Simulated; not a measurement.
Md16+, configuration [Hg] 5f5.

Calculated with a radial shooting solver on a logarithmic mesh with Libxc functionals: Dirac Kohn-Sham, exchange-only PBE, spin-unpolarised, spherical densities, finite nucleus; open shells fill j = l - 1/2 first; Fermi nuclear charge, rms radius 5.89 fm (estimated from 0.836 A^(1/3) + 0.57 fm).

Energy parts (eV):
part                   energy
total              -972196.95
kinetic            1261154.38
electron-nucleus  -2547857.67
Hartree             329559.76
exchange            -15053.42

Orbitals (lengths in bohr, moments of r in powers of bohr; r(max) is where P^2 peaks):
1s1/2: occ. 2; eigenvalue (eV) -146091.3; r(max) 0.006779; small-component weight 1.59e-01
2s1/2: occ. 2; eigenvalue (eV) -28566.01; r(max) 0.04183; small-component weight 3.82e-02
2p1/2: occ. 2; eigenvalue (eV) -27693.02; r(max) 0.02891; small-component weight 3.85e-02
2p3/2: occ. 4; eigenvalue (eV) -21534.63; r(max) 0.03909; small-component weight 3.11e-02
3s1/2: occ. 2; eigenvalue (eV) -7657.788; r(max) 0.1188; small-component weight 1.33e-02
3p1/2: occ. 2; eigenvalue (eV) -7247.650; r(max) 0.1092; small-component weight 1.33e-02
3p3/2: occ. 4; eigenvalue (eV) -5794.209; r(max) 0.1292; small-component weight 1.11e-02
3d3/2: occ. 4; eigenvalue (eV) -5148.645; r(max) 0.09855; small-component weight 1.10e-02
3d5/2: occ. 6; eigenvalue (eV) -4871.595; r(max) 0.1037; small-component weight 1.05e-02
4s1/2: occ. 2; eigenvalue (eV) -2285.128; r(max) 0.2632; small-component weight 5.01e-03
4p1/2: occ. 2; eigenvalue (eV) -2092.818; r(max) 0.2581; small-component weight 4.92e-03
4p3/2: occ. 4; eigenvalue (eV) -1695.549; r(max) 0.2957; small-component weight 4.08e-03
4d3/2: occ. 4; eigenvalue (eV) -1392.151; r(max) 0.2821; small-component weight 3.86e-03
4d5/2: occ. 6; eigenvalue (eV) -1321.933; r(max) 0.2924; small-component weight 3.67e-03
4f5/2: occ. 6; eigenvalue (eV) -922.5799; r(max) 0.2432; small-component weight 3.33e-03
4f7/2: occ. 8; eigenvalue (eV) -902.8934; r(max) 0.2476; small-component weight 3.25e-03
5s1/2: occ. 2; eigenvalue (eV) -765.8337; r(max) 0.5326; small-component weight 1.79e-03
5p1/2: occ. 2; eigenvalue (eV) -684.9330; r(max) 0.5420; small-component weight 1.69e-03
5p3/2: occ. 4; eigenvalue (eV) -577.6779; r(max) 0.6140; small-component weight 1.39e-03
5d3/2: occ. 4; eigenvalue (eV) -457.1112; r(max) 0.6438; small-component weight 1.20e-03
5d5/2: occ. 6; eigenvalue (eV) -440.3273; r(max) 0.6649; small-component weight 1.14e-03
5f5/2: occ. 5; eigenvalue (eV) -299.1642; r(max) 0.7357; small-component weight 8.27e-04
5f7/2: occ. 0; eigenvalue (eV) -295.6584; r(max) 0.7465; small-component weight 8.08e-04
6s1/2: occ. 2; eigenvalue (eV) -333.9820; r(max) 1.034; small-component weight 6.33e-04

The highest occupied level is 5f5/2 at -299.16 eV. The electron density at the nucleus is 1.328e+07 e/bohr^3.

Run time: the calculation behind this took 0.23 s of wall time on one thread (processor not recorded).
